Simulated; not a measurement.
Reaction (redistribution): `N[SiH](N)[GeH3]` + `CC#C[SiH3]` → `CC#[C][GeH3]` + `N[SiH](N)[SiH3]`

Program: an electronic-structure code. Geometries: PBE0-D4/def2-TZVP. ΔE: electronic, gas phase. CCSD(T)/CBS adds triple-zeta CCSD(T) − MP2 to the extrapolated MP2 energy (def2 sets, frozen cores). DFT in def2-TZVPP. B3LYP here is the variant with VWN-RPA as its local correlation; programs differ in this. For Ge outer-core shells are correlated without core-valence functions, which leaves a few kJ/mol of doubt a bond. Scalar relativity is left out up to krypton. Each species was taken in one conformer, which may not be the lowest.

`N[SiH](N)[GeH3]`:

Cartesian coordinates in Å:
```
N 0.270 0.839 1.575
Si 0.255 -0.429 0.424
N -1.129 -1.394 0.727
Ge 0.346 0.666 -1.700
H 0.749 1.705 1.391
H 0.220 0.639 2.561
H 1.378 -1.414 0.489
H -1.116 -2.376 0.505
H -2.057 -1.008 0.662
H 1.449 1.743 -1.769
H -0.987 1.368 -2.029
H 0.624 -0.339 -2.835
```

`CC#C[SiH3]`:

Cartesian coordinates in Å:
```
C 0.125 -2.137 0.640
C 0.045 -0.753 0.224
C -0.022 0.403 -0.124
Si -0.125 2.139 -0.641
H -0.048 -2.229 1.715
H 1.110 -2.553 0.417
H -0.624 -2.741 0.123
H -0.486 2.219 -2.079
H 1.184 2.808 -0.433
H -1.160 2.844 0.158
```

`CC#[C][GeH3]`:

Cartesian coordinates in Å:
```
C -2.021 0.491 -0.895
C -0.727 0.178 -0.325
C 0.352 -0.084 0.150
Ge 2.038 -0.495 0.903
H -2.745 -0.297 -0.674
H -1.954 0.594 -1.981
H -2.408 1.429 -0.490
H 2.998 0.679 0.666
H 2.594 -1.761 0.237
H 1.872 -0.733 2.410
```

`N[SiH](N)[SiH3]`:

Cartesian coordinates in Å:
```
N -1.085 1.368 -0.791
Si 0.222 0.289 -0.520
N 1.350 1.080 0.502
Si -0.309 -1.721 0.582
H -1.592 1.335 -1.660
H -1.664 1.687 -0.031
H 0.684 -0.035 -1.905
H 1.994 0.556 1.070
H 1.719 1.985 0.254
H -1.097 -2.614 -0.313
H -1.128 -1.458 1.800
H 0.908 -2.471 1.012
```

| level | ΔE (kJ/mol) | difference from CCSD(T)/CBS |
| --- | --- | --- |
| PBE-D4 | 37.6 | -1.2 |
| PBE0-D4 | 37.0 | -1.8 |
| ωB97X-V | 35.6 | -3.2 |
| B3LYP | 41.5 | 2.7 |
| MP2/def2-TZVPP | 37.3 | -1.5 |
| SCS-MP2/def2-TZVPP | 35.9 | -2.9 |
| HF/def2-QZVPP | 36.5 | -2.3 |
| MP2/def2-QZVPP | 40.2 | 1.4 |
| MP2/CBS(def2) | 42.2 | 3.4 |
| CCSD/CBS(def2) | 39.2 | 0.4 |
| CCSD(T)/CBS | 38.8 | 0 |

Largest T1 diagnostic among the species: 0.012.

CCSD(T)/CBS has its own doubt, a few kJ/mol and more with outer-core shells, so smaller differences from it don't rank the levels.

Wall-clock times of runs on species here (10 to 12 atoms): PBE-D4/def2-TZVPP single point (4 runs), 1.6 to 3.7 s each; PBE0-D4/def2-TZVPP single point (4 runs), 1.8 to 5.5 s each; wB97X-V/def2-TZVPP single point (4 runs), 4.7 to 9.5 s each; PBE0-D4/def2-TZVP relaxation (4 runs), 9.5 to 84 s each; CCSD(T)/def2-TZVPP single point (4 runs), 75 s to 3.1 min each; PBE0-D4/def2-TZVP vibrational analysis (2 runs), 2.1 to 2.7 min each. They ran on 2 to 4 threads of Arm Neoverse V1 or Arm Neoverse V2 (where recorded). Some hosts were shared with other jobs. The program was a development build.
